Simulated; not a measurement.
A set of 12 reactions (substitution), with CCSD(T)/CBS values in kJ/mol:

| reaction | ΔE |
| --- | --- |
| `C[N](C)[AlH][OH]` + `[SH][Mg][Cl]` → `C[S][Mg][Cl]` + `C[NH][AlH][OH]` | 2.7 |
| `CC1CCO1` + H–F → `FC1CCO1` + CH₄ | 8.8 |
| `C[CH2][InH][Cl]` + `C#CCO` → `C#CCOCC` + `[Cl][InH2]` | 51.5 |
| `CCC(C)=N` + `N[SiH](N)[SiH3]` → `CN[SiH](N)[SiH3]` + `CC(C)=N` | 38.7 |
| `FC(=[Se])CS` + `BCO` → `BCOC(F)=[Se]` + CH₃SH | -29.8 |
| `CC1(F)CC1` + `[Na][SH]` → `C[S][Na]` + `FC1CC1` | 62.8 |
| `CC(C)(C)[CH2][Hf]([F])([F])[F]` + `C[NH][GeH3]` → `C[N]([GeH3])C(C)(C)C` + `[CH3][Hf]([F])([F])[F]` | 14.4 |
| `C/C(I)=C\F` + H–F → `C/C(F)=C\F` + HI | 47.5 |
| `BC=C(C)C` + H–F → `B/C=C(/C)F` + CH₄ | 22.9 |
| `N=C[SiH2][GaH2]` + `[SiH3][TeH]` → `N=C[Te][SiH3]` + `[SiH3][GaH2]` | 67.9 |
| `N=C(Br)CF` + NH₃ → `N=C(N)Br` + `CF` | 9.8 |
| `[CH3][In]1[CH2][S]1` + `CS[Si]S` → `CS[Si]SC` + `[CH2]1[S][InH]1` | 67.3 |

Computed with an electronic-structure code on PBE0-D4/def2-TZVP structures; ΔE is electronic, products minus reactants. CCSD(T)/CBS is the MP2 limit (def2-TZVPP, def2-QZVPP) plus CCSD(T) − MP2 in def2-TZVPP, frozen cores. This one scheme is used for every species. Double bonds are as drawn, so ΔE can hold a change between cis and trans. Functionals use def2-TZVPP. B3LYP here is the variant with VWN-RPA as its local correlation; programs differ in this. def2 core potentials past Kr. For Br, Ga, Ge, Hf, I, In, Mg, Na, Se, Te outer-core shells are correlated without core-valence functions, which leaves a few kJ/mol of doubt a bond. Scalar relativity is left out up to krypton. One conformer a species, not always the lowest. Close contacts that the SMILES don't draw, and that count in the energies: O···B 1.68 Å in `BCO`; Ga···N 2.14 Å in `N=C[SiH2][GaH2]`.

Give the mean, mean absolute and largest difference (level minus CCSD(T)/CBS, kJ/mol) for: r2SCAN-D4, PBE0-D4, B3LYP-D4, ωB97M-V, PBE0, B3LYP, HF/def2-TZVPP, SCS-MP2/def2-TZVPP, CCSD/def2-TZVPP, CCSD(T)/def2-TZVPP, HF/def2-QZVPP, MP2/def2-QZVPP, HF/CBS(def2), MP2/CBS(def2). (An estimate is asked.)

The calculation gave: 
| level | mean | mean absolute | largest |
| --- | --- | --- | --- |
| r2SCAN-D4 | -9.2 | 9.6 | -23.6 |
| PBE0-D4 | -7.0 | 7.2 | -17.5 |
| B3LYP-D4 | -10.5 | 10.7 | -21.0 |
| ωB97M-V | -6.8 | 7.9 | -22.6 |
| PBE0 | -8.0 | 8.6 | -23.3 |
| B3LYP | -12.4 | 13.3 | -32.1 |
| HF/def2-TZVPP | -14.9 | 17.2 | -50.9 |
| SCS-MP2/def2-TZVPP | -0.8 | 2.5 | -4.2 |
| CCSD/def2-TZVPP | -2.2 | 5.0 | -14.4 |
| CCSD(T)/def2-TZVPP | -1.2 | 3.2 | -8.8 |
| HF/def2-QZVPP | -14.9 | 17.0 | -51.9 |
| MP2/def2-QZVPP | 3.7 | 4.8 | 16.3 |
| HF/CBS(def2) | -14.9 | 17.0 | -52.1 |
| MP2/CBS(def2) | 4.2 | 5.9 | 19.7 |

The largest T1 diagnostic in the set is 0.017, for `[CH2]1[S][InH]1` (customary mark 0.02).

CCSD(T)/CBS is a level of theory with its own doubt, and the functionals carry their triple-zeta basis error, so these figures describe this set and don't rank the functionals.

Wall-clock times of runs on species here (2 to 22 atoms): PBE0-D4/def2-TZVPP single point (45 runs), 0.15 to 19 s each on 2 to 5 threads, plus one NVIDIA H100 GPU for 3 of the runs; r2SCAN-D4/def2-TZVPP single point (45 runs), 0.5 to 14 s each on 2 to 5 threads, plus one NVIDIA H100 GPU for 3 of the runs; wB97M-V/def2-TZVPP single point (45 runs), 0.55 to 44 s each on 2 to 5 threads, plus one NVIDIA H100 GPU for 3 of the runs; CCSD(T)/def2-QZVPP single point (10 runs), 0.75 to 16 s each on 2 to 4 threads, plus one NVIDIA H100 GPU for 2 of the runs; PBE0-D4/def2-TZVP relaxation (45 runs), 0.76 s to 1.9 min each on 2 to 5 threads, plus one NVIDIA H100 GPU for 3 of the runs; PBE0-D4/def2-TZVP vibrational analysis (38 runs), 1.2 s to 4.8 min each on 2 to 4 threads. They ran on various AMD EPYC, Arm Neoverse and Intel Xeon processors (where recorded). Some hosts and some GPUs were shared, so the times are rough. The program was a development build.
